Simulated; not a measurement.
Stepwise reaction of `C=C[SiH](Cl)Cl` with water, as a gas-phase model of exchange steps in deposition or etching. ΔE in kJ/mol; ΔG adds harmonic PBE0-D4 terms to CCSD(T)/CBS, at 1 bar.

Computed with an electronic-structure code on PBE0-D4/def2-TZVP structures; ΔE is electronic, products minus reactants. CCSD(T)/CBS is the MP2 limit (def2-TZVPP, def2-QZVPP) plus CCSD(T) − MP2 in def2-TZVPP, frozen cores. This one scheme is used for every species. DFT in def2-TZVPP. B3LYP here is the variant with VWN-RPA as its local correlation; programs differ in this. Each species was taken in one conformer, which may not be the lowest.

```json
{"step": "1", "reaction": "`C=C[SiH](Cl)Cl` + H₂O → `C=C[SiH](O)Cl` + HCl", "PBE-D4": "2.8", "B3LYP-D4": "-4.8", "ωB97M-V": "-3.8", "CCSD(T)/CBS": "-0.9", "ΔG(600 K)": "-3.6"}
{"step": "2", "reaction": "`C=C[SiH](O)Cl` + H₂O → `C=C[SiH](O)O` + HCl", "PBE-D4": "4.2", "B3LYP-D4": "-3.0", "ωB97M-V": "-2.2", "CCSD(T)/CBS": "-0.4", "ΔG(600 K)": "-1.7"}
```

Question: By hand: ΔE of the 2 steps together at CCSD(T)/CBS.

Answer: (-0.9) + (-0.4) = -1.3 kJ/mol, or -0.7 kJ/mol a step.

In ΔE the steps differ by no more than 0.5 kJ/mol. ΔG lies between -3.6 and -1.7 kJ/mol a step. PBE-D4 differs from CCSD(T)/CBS by 3.7 to 4.6 kJ/mol a step. Isolated molecules leave out the surface, adducts and barriers. Largest T1 diagnostic: 0.012.

Wall times of runs on species here (2 to 11 atoms): PBE-D4/def2-TZVPP single point (5 runs), 0.25 to 2.1 s each; PBE0-D4/def2-TZVP vibrational analysis (5 runs), 0.8 s to 2.1 min each. They ran on 2 to 4 threads of AMD EPYC 9R45 or Arm Neoverse V2 (where recorded). Some hosts were shared with other jobs. The program was a development build.
